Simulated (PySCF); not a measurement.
These 2 structures share the formula CH8GeOSSi. Method used: PBE0-D3(BJ)/def2-SVP geometry optimisation, gas phase (PySCF). One conformer each; no zero-point energy, no entropy. No frequencies were run at this level. Point groups hold within 0.08 Å.

**Question.** Rank from lowest to highest electronic energy at this level (kJ/mol).
A. `[CH3:1][S:2][SiH2:3][O:4][GeH3:5]` with C1–S2–Si3–O4 -65°, S2–Si3–O4–Ge5 -41°
B. `[CH3:1][S:2][GeH2:3][O:4][SiH3:5]` with C1–S2–Ge3–O4 -70°, S2–Ge3–O4–Si5 -30°

**Answer.** A (0.0), B (14.1).

| SMILES | E (Eh) | E rel (kJ/mol) | dipole (D) | point group | A, B, C (MHz) |
| --- | --- | --- | --- | --- | --- |
| CS[SiH2][O][GeH3] | -2881.69175 | 0.0 | 1.40 | C1 | 3317, 979.8, 862.1 |
| C[S][GeH2][O][SiH3] | -2881.68640 | 14.1 | 1.32 | C1 | 2467, 1419, 1046 |

**Question.** How do the relative energies change in single points at B3LYP/def2-SVPD (no added dispersion term) on the same geometries?

**Answer.** 
| SMILES | PBE0-D3(BJ)/def2-SVP (kJ/mol) | B3LYP/def2-SVPD (kJ/mol) | shift |
| --- | --- | --- | --- |
| CS[SiH2][O][GeH3] | 0.0 | 0.0 | 0.0 |
| C[S][GeH2][O][SiH3] | 14.1 | 11.4 | -2.7 |

Each column counts from its own lowest isomer. The order is unchanged; the largest shift is 2.7 kJ/mol.

**Question.** As an exercise, what shares would exp(−E/RT) give at 500 K from these electronic energies alone (no entropy, no degeneracies)?

**Answer.** RT = 4.157 kJ/mol: CS[SiH2][O][GeH3] 96.7 %, C[S][GeH2][O][SiH3] 3.3 %.

Wall time of the runs with 13 atoms in the input: TDDFT B3LYP/def2-SVPD (2 runs), 60 s to 1.7 min each; PBE0-D3(BJ)/def2-SVP geometry optimisation (2 runs), 1.9 to 4.5 min each. They ran on one thread of Arm Neoverse V2 (where recorded). The times give a sense of scale, and aren't a controlled comparison. Some hosts were shared with other jobs, which can slow a run.
